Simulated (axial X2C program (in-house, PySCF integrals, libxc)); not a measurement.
## Levels of McBr⁻ by electron attachment to McBr (EOM-EA-CCSD)

Computed with an axial X2C code built on PySCF integrals: two-component X2C with atomic mean-field Coulomb and Gaunt terms, Gaussian nuclei, basis Mc dyall-acv3z, Br dyall-acv3z with contracted cores.

R = 2.898 Å (near the PBE0 minimum at charge 0 of the determinant lowest at the starting distance; the state shown can have its own minimum elsewhere).

Hartree–Fock spinors of McBr (one of each Kramers pair; a window near the gap, which can cut inner shells):

```csv
ω,occupied,ε (eV),character
1/2,yes,-25.18,"54% Br s, 26% Mc d, 14% Mc s"
1/2,yes,-23.26,"74% Mc s, 16% Br s, 4% Br p"
1/2,yes,-12.93,"85% Mc p, 12% Br p"
1/2,yes,-9.64,"89% Br p, 6% Mc p, 2% Mc d"
3/2,yes,-9.02,"92% Br p, 3% Mc f, 3% Mc p"
1/2,yes,-8.73,"76% Br p, 16% Mc p, 3% Mc d"
1/2,no,-0.06,"54% Mc p, 40% Mc s, 3% Mc d"
3/2,no,-0.05,"87% Mc p, 7% Mc d, 3% Br p"
1/2,no,0.54,"87% Mc p, 6% Mc d, 5% Mc s"
1/2,no,1.06,"42% Mc s, 34% Mc p, 20% Mc d"
3/2,no,1.09,97% Mc p
1/2,no,1.40,"80% Mc p, 7% Mc d, 6% Br p"
```

Levels of McBr⁻ obtained by attaching an electron to McBr:

```json
{"Ω": "3/2", "binding energy (eV)": "0.527", "above lowest (cm⁻¹)": "0", "attached spinor": "87% Mc pπ", "one-particle weight": "0.97"}
{"Ω": "1/2", "binding energy (eV)": "0.310", "above lowest (cm⁻¹)": "1748", "attached spinor": "47% Mc pσ, 35% Mc sσ, 10% Mc pπ", "one-particle weight": "0.98"}
{"Ω": "1/2", "binding energy (eV)": "-0.446", "above lowest (cm⁻¹)": "7849", "attached spinor": "69% Mc pπ, 14% Mc sσ, 8% Mc pσ", "one-particle weight": "0.99"}
{"Ω": "1/2", "binding energy (eV)": "-0.858", "above lowest (cm⁻¹)": "11171", "attached spinor": "42% Mc sσ, 24% Mc pσ, 19% Mc dσ", "one-particle weight": "0.99"}
{"Ω": "3/2", "binding energy (eV)": "-0.902", "above lowest (cm⁻¹)": "11522", "attached spinor": "97% Mc pπ", "one-particle weight": "0.99"}
{"Ω": "1/2", "binding energy (eV)": "-1.114", "above lowest (cm⁻¹)": "13233", "attached spinor": "64% Mc pσ, 25% Mc pπ", "one-particle weight": "0.99"}
{"Ω": "3/2", "binding energy (eV)": "-1.835", "above lowest (cm⁻¹)": "19049", "attached spinor": "99% Mc dδ", "one-particle weight": "0.99"}
{"Ω": "5/2", "binding energy (eV)": "-1.890", "above lowest (cm⁻¹)": "19491", "attached spinor": "99% Mc dδ", "one-particle weight": "0.99"}
{"Ω": "1/2", "binding energy (eV)": "-1.898", "above lowest (cm⁻¹)": "19558", "attached spinor": "61% Mc dσ, 12% Br pσ, 10% Mc pσ", "one-particle weight": "0.99"}
```

Negative binding energies belong to unbound states, resonances or levels that the basis set holds; within some tenths of an eV of zero the sign is not settled.

This point took 23 s on 1 thread of Arm Neoverse N1 (shared host).

Reference electrons by ω block (each with its −ω partner): 1/2: 42, 3/2: 22, 5/2: 9, 7/2: 2. 12 electrons of McBr correlated (inner shells frozen), 92 natural virtual spinors (a truncated set); levels can be off by some tenths of an eV. Roots sought by Ω: (1/2: 5, 3/2: 4, 5/2: 2, 7/2: 1); the list ends where they run out and leaves out roots under 60 % one-particle weight. The solver can skip a root, and states that need a further excitation, which the method places far too high, are missing though they may lie low or lowest. T1 of the reference 0.013 (Lee–Taylor). Number of frozen shells: Mc 6 s, 5 p, 4 d, 2 f; Br 3 s, 2 p, 1 d.
